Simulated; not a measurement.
Species: the gadolinium ion Gd2+. Configuration: [Xe] 4f7.25 5d0.75 (fractional occupations, a model configuration).

Method: scalar-relativistic Kohn-Sham, LDA (Slater exchange, VWN5 correlation), spin-polarised, spherical densities, point nucleus; open shells are filled with parallel spins first (spin-orbit coupling, left out, can overturn this in heavy ions); computed with a radial shooting solver on a logarithmic mesh with Libxc functionals.

Energy parts (eV):
total: -306489.05
kinetic: 329053.42
electron-nucleus: -747137.83
Hartree: 118156.51
exchange-correlation: -6561.16

Orbitals (lengths in bohr, moments of r in powers of bohr; r(90%) holds 90 % of the orbital's charge):
| orbital | occ. | eigenvalue (eV) | <1/r> | r(90%) | <r> |
|---|---|---|---|---|---|
| 1s down | 1 | -50068.92 | 71.61 | 0.0396 | 0.02192 |
| 1s up | 1 | -50068.92 | 71.61 | 0.0396 | 0.02192 |
| 2s up | 1 | -8277.398 | 16.61 | 0.144 | 0.09334 |
| 2s down | 1 | -8277.275 | 16.61 | 0.144 | 0.09334 |
| 2p up | 3 | -7370.358 | 15.51 | 0.134 | 0.08239 |
| 2p down | 3 | -7370.269 | 15.51 | 0.134 | 0.08239 |
| 3s up | 1 | -1843.997 | 6.090 | 0.359 | 0.2447 |
| 3s down | 1 | -1841.412 | 6.095 | 0.359 | 0.2446 |
| 3p up | 3 | -1563.007 | 5.727 | 0.364 | 0.2433 |
| 3p down | 3 | -1560.443 | 5.733 | 0.364 | 0.2431 |
| 3d up | 5 | -1191.042 | 5.436 | 0.345 | 0.2214 |
| 3d down | 5 | -1189.029 | 5.442 | 0.344 | 0.2211 |
| 4s up | 1 | -382.2188 | 2.571 | 0.795 | 0.5534 |
| 4s down | 1 | -376.4857 | 2.570 | 0.795 | 0.5535 |
| 4p up | 3 | -289.5842 | 2.363 | 0.852 | 0.5859 |
| 4p down | 3 | -283.9094 | 2.361 | 0.853 | 0.5862 |
| 4d up | 5 | -161.4260 | 2.081 | 0.957 | 0.6369 |
| 4d down | 5 | -155.8580 | 2.078 | 0.960 | 0.6381 |
| 5s up | 1 | -63.9554 | 0.9998 | 1.91 | 1.329 |
| 5s down | 1 | -60.8443 | 0.9838 | 1.94 | 1.347 |
| 5p up | 3 | -41.3412 | 0.8440 | 2.27 | 1.551 |
| 5p down | 3 | -38.8697 | 0.8255 | 2.32 | 1.581 |
| 4f up | 7 | -22.8829 | 1.523 | 1.48 | 0.8622 |
| 4f down | 0.25 | -17.9511 | 1.480 | 1.59 | 0.9076 |
| 5d up | 0.75 | -15.5123 | 0.5459 | 3.60 | 2.350 |
| 5d down | 0 | -14.1735 | 0.5221 | 3.78 | 2.451 |

The highest occupied level is 5d up at -15.512 eV. Summed over all electrons, <r^2> = 41.57 bohr^2, which gives a Langevin (diamagnetic) susceptibility term of -32.9 x 10^-6 cm^3/mol. Spin moment in Bohr magnetons: 7.5.

The run behind this needed 0.28 s of wall time on one thread (processor not recorded).
